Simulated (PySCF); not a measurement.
Bonds: B1-Sb2, B1-Cl15, B1-Cl16, B1-Cl17, Sb2-C3, Sb2-C4, Sb2-C5. C3 carries H6, H7, H8; C4 carries H9, H10, H11; C5 carries H12, H13, H14.

- structure optimised with PBE0-D3(BJ)/def2-SVP
- GIAO PBE0/pcSseg-1 (def2-TZVP on Sb) shieldings
- run in PySCF
- no solvent model, a single conformation, scalar relativity only through the core potential, averaged over atoms made equivalent by symmetry, fast rotation or ring inversion

Scale: $^{13}$C (σ = 184.41 ppm) and $^{1}$H (σ = 31.27 ppm) vs TMS; BF3·OEt2 for $^{11}$B (σ = 100.73 ppm); $^{35}$Cl (σ = 943.27 ppm) vs HCl (reference shieldings calculated alike).

```tsv
atoms	nucleus	count	δ (ppm)
Cl15/Cl16/Cl17	$^{35}$Cl	3	?
B1	$^{11}$B	1	?
C3/C4/C5	$^{13}$C	3	-1.6
H6/H7/H8/H9/H10/H11/H12/H13/H14	$^{1}$H	9	0.87
```

Question: Estimate the values marked ?.

Answer: 
- B1: 6.2 ppm, boron bonded to 3 Cl, Sb
- Cl15/Cl16/Cl17: 150 ppm, chlorine bonded to B

Sb is described by an effective core potential, so it has no shielding of its own here; spin–orbit effects on the atoms bonded to it, which can be large, are absent, and the values of these neighbours are rough. Shifts are as computed, not scaled to solution data. Of 1309 compounds with measured shifts, 239 miss one by over three times the rms of a fit or turn the order of signals round; such compounds aren't used in these exercises.

Run time: the PBE0/pcSseg-1 Sb:def2-TZVP NMR shielding run behind this (17 atoms in its input) took 66 s of wall time on one thread of Arm Neoverse V1, with a peak memory of 1.4 GiB. The host was shared with other jobs.
